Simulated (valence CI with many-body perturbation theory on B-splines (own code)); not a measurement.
# Forbidden lines of At12+

Computed by configuration interaction combined with many-body perturbation theory (CI+MBPT): five valence electrons over a frozen Dirac-Fock core [Xe] 4f14, a basis of 7 s, 7 p, 8 d, 6 f, 4 g, 1 h functions for each j, with the one-electron correlation potential Σ1 (screened to all orders), the two-electron term Σ2, the three-electron term Σ3, Breit, model QED; selected single and double excitations, second order for the rest, scaled by the run's own slope (own B-spline code, finite nucleus).

No measured levels were compared; by estimate terms of the open shell hold to 2 to 4 % of their energy, and close levels can change places. Among the levels kept, up to 970 cm⁻¹ of a level comes from second order outside the variational space, and about a tenth of that is noise between levels of different J, which matters for small intervals. Excitations out of the core, of the other parity, are not computed and may begin above about 56.7 eV (a cautious bound); beyond it only levels of the ground parity were kept, without lifetimes.

Lines 1 to 50 of 120 in falling wavelength, among levels below 56.659 eV, chosen from the decays that carry over 1 % of a level's rate. Wavelengths and rates use the calculated energies, so an error of 2000 cm⁻¹ moves a line at 10730 Å by 21 % and its rate by three times that or more. Electric multipoles are in the length gauge, E1 and E2 with the static RPA response of the core. Weak lines are less certain than strong ones. Lines between different terms over intervals too small for the method are left out, as are lines whose strength nearly cancels. Branching is blank where the lifetime is uncertain.

Levels are named by their leading jj configuration (3d3/2^4 stands for four electrons in 3d with j = 3/2), which in mixed levels can hold well under half, so a name can repeat and another be missing. Letters in brackets count levels of one name in rising energy.

```
λ vac (Å)                        Upper                        Lower  Type   A (s⁻¹)  Branch %
    28460     (5d3/2^3 5d5/2^2) J=11/2  (5d3/2^3 5d5/2^2) J=7/2 [a]    E2  1.38e-07          
    24800      (5d3/2^3 5d5/2^2) J=9/2     (5d3/2^3 5d5/2^2) J=11/2    M1  9.01e-01      11.2
    13250      (5d3/2^3 5d5/2^2) J=9/2  (5d3/2^3 5d5/2^2) J=7/2 [a]    M1  6.86e+00      84.8
    13250  (5d3/2^3 5d5/2^2) J=5/2 [b]  (5d3/2^3 5d5/2^2) J=3/2 [a]    M1  5.26e+00       1.4
    12710     (5d3/2^2 5d5/2^3) J=13/2     (5d3/2^2 5d5/2^3) J=11/2    M1  3.44e+00       2.3
    10730  (5d3/2^3 5d5/2^2) J=7/2 [b]  (5d3/2^3 5d5/2^2) J=5/2 [b]    M1  8.57e+00      10.3
     9605      (5d3/2^3 5d5/2^2) J=1/2  (5d3/2^3 5d5/2^2) J=3/2 [a]    M1  3.96e+01      98.4
     9467  (5d3/2^2 5d5/2^3) J=7/2 [b]  (5d3/2^2 5d5/2^3) J=5/2 [b]    M1  5.56e+00       1.3
     7659  (5d3/2^2 5d5/2^3) J=5/2 [b]  (5d3/2^3 5d5/2^2) J=3/2 [b]    M1  1.75e+01       1.4
     6176  (5d3/2^3 5d5/2^2) J=7/2 [a]  (5d3/2^3 5d5/2^2) J=5/2 [a]    M1  6.40e+01      16.4
     5844  (5d3/2^2 5d5/2^3) J=3/2 [a]  (5d3/2^2 5d5/2^3) J=5/2 [a]    M1  5.23e+01       2.1
     5634  (5d3/2^2 5d5/2^3) J=7/2 [b]  (5d3/2^2 5d5/2^3) J=9/2 [a]    M1  8.00e+00       1.8
     5629  (5d3/2^3 5d5/2^2) J=3/2 [a]  (5d3/2^3 5d5/2^2) J=5/2 [a]    M1  1.76e+01       1.4
     5422  (5d3/2^3 5d5/2^2) J=7/2 [b]  (5d3/2^3 5d5/2^2) J=7/2 [a]    M1  2.63e+01      31.5
     5293  (5d3/2^2 5d5/2^3) J=3/2 [b]  (5d3/2^2 5d5/2^3) J=3/2 [a]    M1  2.39e+01       3.3
     4986  (5d3/2^2 5d5/2^3) J=9/2 [a]  (5d3/2^3 5d5/2^2) J=7/2 [b]    M1  7.07e+01      11.1
     4939  (5d3/2^2 5d5/2^3) J=9/2 [c]  (5d3/2^2 5d5/2^3) J=7/2 [b]    M1  1.34e+01       1.8
     4844  (5d3/2^3 5d5/2^2) J=3/2 [b]      (5d3/2^3 5d5/2^2) J=1/2    M1  1.47e+01       4.1
     4504  (5d3/2^2 5d5/2^3) J=9/2 [c]  (5d3/2^2 5d5/2^3) J=9/2 [b]    M1  1.11e+02      15.1
     4354  (5d3/2^2 5d5/2^3) J=7/2 [b]  (5d3/2^2 5d5/2^3) J=7/2 [a]    M1  4.51e+01      10.2
     4315  (5d3/2^2 5d5/2^3) J=1/2 [b]  (5d3/2^2 5d5/2^3) J=3/2 [a]    M1  8.70e+01       5.3
     4254  (5d3/2^3 5d5/2^2) J=3/2 [b]  (5d3/2^3 5d5/2^2) J=5/2 [b]    M1  3.50e+01       9.7
     4139  (5d3/2^2 5d5/2^3) J=7/2 [a]  (5d3/2^3 5d5/2^2) J=5/2 [b]    M1  1.49e+02      16.6
     4099  (5d3/2^2 5d5/2^3) J=5/2 [c]  (5d3/2^2 5d5/2^3) J=7/2 [a]    M1  3.13e+01       1.9
     3992  (5d3/2^2 5d5/2^3) J=5/2 [c]  (5d3/2^3 5d5/2^2) J=3/2 [b]    M1  1.85e+02      11.0
     3951  (5d3/2^3 5d5/2^2) J=5/2 [b]  (5d3/2^3 5d5/2^2) J=5/2 [a]    M1  3.54e+02      97.4
     3885  (5d3/2^2 5d5/2^3) J=7/2 [a]      (5d3/2^3 5d5/2^2) J=9/2    M1  2.28e+02      25.3
     3820  (5d3/2^2 5d5/2^3) J=5/2 [a]  (5d3/2^3 5d5/2^2) J=7/2 [a]    M1  1.80e+02       9.1
     3813  (5d3/2^3 5d5/2^2) J=5/2 [a]        (5d3/2^4 5d5/2) J=5/2    M1  6.41e+02     100.0
     3797    (5d3/2 5d5/2^4) J=7/2 [a]  (5d3/2^2 5d5/2^3) J=5/2 [c]    M1  1.11e+02       3.9
     3671  (5d3/2^2 5d5/2^3) J=5/2 [b]  (5d3/2^3 5d5/2^2) J=7/2 [b]    M1  1.10e+02       8.7
     3613  (5d3/2^2 5d5/2^3) J=1/2 [a]      (5d3/2^3 5d5/2^2) J=1/2    M1  4.94e+02      42.1
     3544     (5d3/2^2 5d5/2^3) J=11/2      (5d3/2^3 5d5/2^2) J=9/2    M1  1.03e+02      15.3
     3384  (5d3/2^2 5d5/2^3) J=3/2 [b]  (5d3/2^3 5d5/2^2) J=3/2 [b]    M1  8.14e+00       1.1
     3364    (5d3/2 5d5/2^4) J=7/2 [a]  (5d3/2^2 5d5/2^3) J=9/2 [b]    M1  1.35e+02       4.8
     3357    (5d3/2 5d5/2^4) J=5/2 [a]  (5d3/2^2 5d5/2^3) J=3/2 [a]    M1  1.97e+02       4.7
     3220  (5d3/2^3 5d5/2^2) J=3/2 [b]  (5d3/2^3 5d5/2^2) J=3/2 [a]    M1  6.78e+01      18.8
     3195  (5d3/2^2 5d5/2^3) J=3/2 [a]      (5d3/2^3 5d5/2^2) J=1/2    M1  6.27e+01       2.5
     3183    (5d3/2 5d5/2^4) J=3/2 [a]  (5d3/2^2 5d5/2^3) J=5/2 [c]    M1  8.80e+01       2.5
     3174  (5d3/2^2 5d5/2^3) J=5/2 [c]  (5d3/2^2 5d5/2^3) J=5/2 [a]    M1  3.57e+01       2.1
     3101     (5d3/2^2 5d5/2^3) J=11/2     (5d3/2^3 5d5/2^2) J=11/2    M1  5.69e+02      84.7
     3004  (5d3/2^2 5d5/2^3) J=7/2 [a]  (5d3/2^3 5d5/2^2) J=7/2 [a]    M1  3.10e+02      34.5
     2953       (5d3/2 5d5/2^4) J=11/2  (5d3/2^2 5d5/2^3) J=9/2 [b]    M1  1.53e+02       6.0
     2927  (5d3/2^2 5d5/2^3) J=3/2 [a]  (5d3/2^3 5d5/2^2) J=5/2 [b]    M1  2.30e+02       9.3
     2858  (5d3/2^2 5d5/2^3) J=9/2 [a]     (5d3/2^3 5d5/2^2) J=11/2    M1  2.27e+02      35.6
     2789  (5d3/2^2 5d5/2^3) J=9/2 [b]  (5d3/2^3 5d5/2^2) J=7/2 [b]    M1  1.32e+02       7.2
     2777  (5d3/2^2 5d5/2^3) J=3/2 [b]  (5d3/2^2 5d5/2^3) J=5/2 [a]    M1  1.01e+02      13.9
     2735  (5d3/2^2 5d5/2^3) J=5/2 [b]  (5d3/2^3 5d5/2^2) J=5/2 [b]    M1  6.42e+02      50.9
     2645  (5d3/2^2 5d5/2^3) J=7/2 [b]  (5d3/2^3 5d5/2^2) J=7/2 [b]    M1  1.03e+02      23.2
     2626  (5d3/2^2 5d5/2^3) J=1/2 [a]  (5d3/2^3 5d5/2^2) J=3/2 [a]    M1  6.74e+02      57.4
```

The run behind this took 26 min (wall time) on one thread of Intel Xeon at 2.3 GHz. The host was shared, so the time is rough.
